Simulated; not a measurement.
Input:

Input:
```yaml
crystal:
  periodic: [false, false, false]
  atoms:
    - {symbol: Mg, position_ang: [-0.20932337, 0.84865598, -0.01045506]}
    - {symbol: Cl, position_ang: [1.50564249, 0.03693933, -1.35054353]}
    - {symbol: Cl, position_ang: [-1.35788482, -0.63599061, 1.35792357]}
basis:
  gaussian:
    orbitals: def2-TZVPD
hamiltonian:
  xc: {name: B97M-V}
total_charge: -1
magnetization: {spin_polarized: true, initial_magnetization: 1}
output: {forces: true}
```

### Question
What final total energy does it print?

### Answer
-1120.41558 Eh (B97M-V/def2-TZVPD). The basis has 127 functions.
